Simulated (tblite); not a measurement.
Compound: C3H4F3P.
Structure used (GFN2-xTB), in Å, numbered top down from 1:
```xyz
11
C3H4F3P angstrom
C     -1.828   -0.064    0.214
P     -0.572    0.516   -1.016
C      0.841   -0.454   -0.358
F      0.669   -1.789   -0.424
C      2.017    0.020    0.035
F      3.071   -0.684    0.419
F      2.267    1.323    0.121
H     -1.481    0.069    1.237
H     -2.036   -1.118    0.032
H     -2.745    0.501    0.060
H     -0.196    1.682   -0.345
```

Calculated harmonic vibrations of the isolated species, GFN2-xTB (tblite), most abundant isotopes, no scaling. This tight-binding method is rough: wavenumbers can miss measured ones by several per cent, in bad cases by 10 to 20. Modes of hydrogen on phosphorus can be 10 to 20 % off. One conformer, not necessarily the lowest.

Harmonic wavenumbers (cm⁻¹): 39.7, 113.3, 141.9, 176.6, 202.5, 265.0, 369.6, 421.9, 450.0, 462.3, 634.8, 726.6, 742.3, 865.2, 897.9, 970.2, 1005.7, 1137.6, 1190.1, 1315.0, 1431.7, 1442.2, 1727.7, 2297.8, 3008.4, 3012.8, 3022.1.

A = 3556, B = 1399, C = 1115 MHz; mass 128.000 u (most abundant isotopes); point group C1, symmetry number 1.

**Question.** Zero-point energy?

**Answer.** ½Σν̃ = 14035 cm⁻¹ = 40.13 kcal/mol.

**Question.** Entropy at 400 K, 1 bar (ideal gas, RRHO, classical rotation)?

**Answer.** Translation 41.94, rotation 29.33, vibration 29.73: S = 101.0 cal/(mol K).

**Question.** And Cp and H(400 K) − H(0)?

**Answer.** Cp = 35.32 cal/(mol K), of which vibrations give 27.37 (their classical limit is 27 R = 53.7); H(400 K) − H(0) = 9.21 kcal/mol without the zero-point energy, 6.03 from vibrations.

**Question.** Which modes carry the vibrational entropy at 400 K?

**Answer.** 39.7 cm⁻¹: 5.86; 113.3 cm⁻¹: 3.78; 141.9 cm⁻¹: 3.35; 176.6 cm⁻¹: 2.92; 202.5 cm⁻¹: 2.66; 265.0 cm⁻¹: 2.16 cal/(mol K); the other 21 give 9.00 together.

**Question.** How do the functions run with temperature in this model?

**Answer.** 
| T (K) | S (cal/(mol K)) | Cp (cal/(mol K)) | H − H(0) (kcal/mol) | G − H(0) (kcal/mol) | ln q(vib) |
| --- | --- | --- | --- | --- | --- |
| 100 | 66.9 | 16.5 | 1.19 | -5.50 | 1.36 |
| 200 | 80.7 | 23.9 | 3.22 | -12.91 | 3.40 |
| 300 | 91.6 | 30.1 | 5.93 | -21.54 | 5.43 |
| 500 | 109.3 | 39.5 | 12.96 | -41.71 | 9.22 |
| 800 | 129.8 | 47.6 | 26.14 | -77.73 | 14.26 |
| 1000 | 140.8 | 50.9 | 36.01 | -104.83 | 17.22 |

q(vib) and H(0) count from the zero-point level.

Hindered rotation and anharmonicity are outside this model. Other conformers, if any are populated, would add a mixing term that is left out. The structure is chiral; the term R ln 2 for an equal mix with its mirror image is left out.

Run time: the GFN2-xTB harmonic vibrations run behind this (11 atoms in its input) took 0.27 s of wall time on one thread of Arm Neoverse V1, with a peak memory of 0.18 GiB. The host was shared with other jobs, which can slow a run.
